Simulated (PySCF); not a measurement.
A GIAO shielding run with PySCF 2.14 (density fitting, non-relativistic, gas phase) on SMILES C(C=C)N[SiH3], C3H9NSi:

```
$ OMP_NUM_THREADS=1 python probes_run.py task.json out

{"job": {"kind": "nmr", "xc": "PBE0", "basis": "def2-SVP", "pop": true}, "charge": 0, "multiplicity": 1}
C     -2.674918     0.164755     0.131701
C     -1.493093     0.470363    -0.404282
C     -0.307414    -0.445547    -0.436554
N      0.855731     0.169081     0.164272
Si     2.486805    -0.062219    -0.365034
H     -2.855329    -0.813195     0.591189
H     -3.507752     0.872824     0.127555
H     -1.328291     1.460906    -0.846149
H     -0.063842    -0.673716    -1.490942
H     -0.579382    -1.414091     0.029641
H      0.694739     0.492044     1.112192
H      3.089247    -1.406573    -0.064935
H      3.330110     0.969207     0.310231
H      2.528060     0.106199    -1.850900
```

Hardware: 1 thread of an Arm Neoverse V2, shared host. The job also computes population analyses, field gradients.

Q: How large is the calculation?

A: 48 electrons, 119 basis functions and 641 auxiliary functions.

Q: How long does it take, and how much memory does it need?

A: 8.9 s of wall time, with 14 SCF cycles and 5 response iterations; peak memory 0.62 GiB. Times on a shared host scatter by some tens of per cent.

Q: And these other runs on the same molecule and hardware: GIAO shielding at B3LYP/pcSseg-1; GIAO shielding at B97-D/pcSseg-1; GIAO shielding at BLYP/pcSseg-1; GIAO shielding at BP86/pcSseg-1; GIAO shielding at HF/pcSseg-1; GIAO shielding at KT2/pcSseg-1?

A: B3LYP/pcSseg-1: 137 functions, 9.6 s; B97-D/pcSseg-1: 137 functions, 14 s; BLYP/pcSseg-1: 137 functions, 14 s; BP86/pcSseg-1: 137 functions, 14 s; HF/pcSseg-1: 137 functions, 4.3 s; KT2/pcSseg-1: 137 functions, 14 s.
